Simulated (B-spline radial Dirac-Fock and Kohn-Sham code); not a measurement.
Scattering functions of Ds¹⁰³⁺

System: Ds¹⁰³⁺, configuration [He] 2s2 2p3 (predicted ground configuration).

Level of theory: configuration-average Dirac-Fock orbitals; a radial atomic solver. f₀ is the Fourier transform of the spherical electron density, S the Waller-Hartree incoherent function, and s = sin θ/λ. The electron scattering factor follows from the Mott-Bethe formula f_e = 0.023934 Å⁻¹·(Z − f₀)/s².

```tsv
s (Å⁻¹)	f₀	S	f_e (Å)
0	7.000	0.000	–
0.05	7.000	0.000	986.083
0.1	6.999	0.001	246.522
0.15	6.998	0.002	109.566
0.2	6.997	0.004	61.632
0.25	6.995	0.007	39.445
0.3	6.993	0.010	27.393
0.35	6.991	0.013	20.126
0.4	6.988	0.017	15.409
0.45	6.984	0.022	12.176
0.5	6.981	0.027	9.863
0.6	6.972	0.038	6.850
0.7	6.963	0.052	5.033
0.8	6.951	0.068	3.854
0.9	6.938	0.086	3.045
1	6.924	0.105	2.467
1.1	6.908	0.127	2.039
1.2	6.891	0.151	1.714
1.4	6.852	0.204	1.260
1.6	6.808	0.265	0.965
1.8	6.758	0.332	0.763
2	6.703	0.406	0.618
2.5	6.545	0.618	0.396
3	6.360	0.861	0.276
3.5	6.152	1.129	0.203
4	5.925	1.414	0.156
5	5.435	2.007	0.100
6	4.924	2.590	0.070
```

f₀ starts at the number of electrons, 7. The sum of ⟨r²⟩ over the electrons is 0.01042 bohr². For an ion f_e diverges as s goes to zero, because of the net charge.

Values without a named source are computed, but for edge energies of neutral atoms, which are taken from tables.
